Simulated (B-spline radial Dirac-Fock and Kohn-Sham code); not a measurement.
**X-ray scattering factor of Ac⁴⁷⁺**

System: actinium as Ac⁴⁷⁺, [Kr] 4d6.

These are calculated numbers from a radial atomic solver; the model is configuration-average Dirac-Fock orbitals. f₀ is the Fourier transform of the spherical electron density, S the Waller-Hartree incoherent function, and s = sin θ/λ. The electron scattering factor follows from the Mott-Bethe formula f_e = 0.023934 Å⁻¹·(Z − f₀)/s².

```csv
s (Å⁻¹),f₀,S,f_e (Å)
0,42.000,0.000,–
0.05,41.960,0.034,450.342
0.1,41.841,0.137,112.871
0.15,41.643,0.306,50.375
0.2,41.369,0.539,28.500
0.25,41.020,0.833,18.374
0.3,40.601,1.184,12.871
0.35,40.115,1.586,9.551
0.4,39.566,2.035,7.395
0.45,38.960,2.525,5.914
0.5,38.301,3.050,4.854
0.6,36.847,4.182,3.467
0.7,35.252,5.388,2.625
0.8,33.563,6.629,2.073
0.9,31.827,7.874,1.689
1,30.085,9.100,1.410
1.1,28.376,10.292,1.199
1.2,26.731,11.444,1.035
1.4,23.720,13.614,0.797
1.6,21.159,15.613,0.634
1.8,19.058,17.449,0.517
2,17.361,19.125,0.429
2.5,14.297,22.624,0.286
3,11.993,25.306,0.205
3.5,9.969,27.464,0.154
4,8.246,29.285,0.121
5,5.985,32.188,0.079
6,4.915,34.337,0.056
```

f₀ starts at the number of electrons, 42, and has fallen to half at s ≈ 1.62 Å⁻¹. The sum of ⟨r²⟩ over the electrons is 2.169 bohr². For an ion f_e diverges as s goes to zero, because of the net charge.
